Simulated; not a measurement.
**1,2-elimination**

Start structure (CH4BCl2N, closed shell), relaxed at PBE0-D4/def2-TZVP:

```json
{"atom": "B1", "x (Å)": "-0.7700", "y (Å)": "-1.0321", "z (Å)": "0.3888"}
{"atom": "Cl2", "x (Å)": "-1.4082", "y (Å)": "-2.5704", "z (Å)": "-0.1999"}
{"atom": "N3", "x (Å)": "0.0342", "y (Å)": "-0.2708", "z (Å)": "-0.4400"}
{"atom": "C4", "x (Å)": "0.6548", "y (Å)": "1.0038", "z (Å)": "-0.1624"}
{"atom": "H5", "x (Å)": "0.2188", "y (Å)": "-0.6422", "z (Å)": "-1.3588"}
{"atom": "Cl6", "x (Å)": "-1.1803", "y (Å)": "-0.5131", "z (Å)": "2.0223"}
{"atom": "H7", "x (Å)": "0.3980", "y (Å)": "1.3198", "z (Å)": "0.8468"}
{"atom": "H8", "x (Å)": "0.3089", "y (Å)": "1.7700", "z (Å)": "-0.8616"}
{"atom": "H9", "x (Å)": "1.7436", "y (Å)": "0.9351", "z (Å)": "-0.2352"}
```

The step: CH₄BCl₂N ([CH3][NH][B]([Cl])[Cl]) → CH₃BClN ([CH3][N][B][Cl]) + HCl; bonds formed: Cl2–H5; bonds broken: B1–Cl2, N3–H5. Basis: def2-TZVPP and def2-QZVPP; cores frozen in the correlated methods. Extrapolation: Hartree–Fock as exp(−7.88 √X), correlation as X^−2.97. Energies below are by CCSD(T) at an estimated basis limit (MP2 extrapolated from triple and quadruple zeta, plus CCSD(T) − MP2 in triple zeta).

**Question.** What are the electronic barrier and the energy of the step, from the start structure to the end structure? (To be estimated.)

**Answer.** The calculation gives: Barrier 301.4 kJ/mol; step energy 227.4 kJ/mol (uphill); reverse barrier, their difference, 74.0 kJ/mol. Barrier and step energy count from the start structure, the reverse barrier from the end structure.

The saddle point: One imaginary mode of 1121i cm⁻¹.
```tsv
pair	start (Å)	saddle (Å)	end (Å)
Cl2–H5	2.78	1.53	1.30
B1–Cl2	1.77	2.63	3.65
N3–H5	1.01	1.33	2.04
```

Zero-point energy (harmonic, PBE0-D4): ZPE is 164.1 kJ/mol at the start and 141.5 kJ/mol at the saddle, so the barrier goes from 301.4 to 278.7 kJ/mol.

First-order rate constant out of the start structure at 498 K by transition-state theory, with harmonic vibrational free energies alone and no tunnelling: ΔA‡ = 272.7 kJ/mol, so k = (kB T/h) exp(−ΔA‡/kB T) ≈ 10^-16 s⁻¹ (an order of magnitude at best: rotation, the number of equivalent paths and anharmonicity are left out).

No T1 diagnostic of these runs exceeds 0.014.

Labels in which every atom is bracketed show which atoms are joined, not bond orders.

For scale, one of the runs: CCSD(T)/def2-TZVPP, 233 basis functions, launched by `dft run in.yaml --threads 4 --pin off --events-out ev --progress --plain --max-ram 9574MiB`. Hardware: 4 CPU threads of an Intel Xeon, shared host. Wall time 3 min; peak host memory 4.1 GiB.
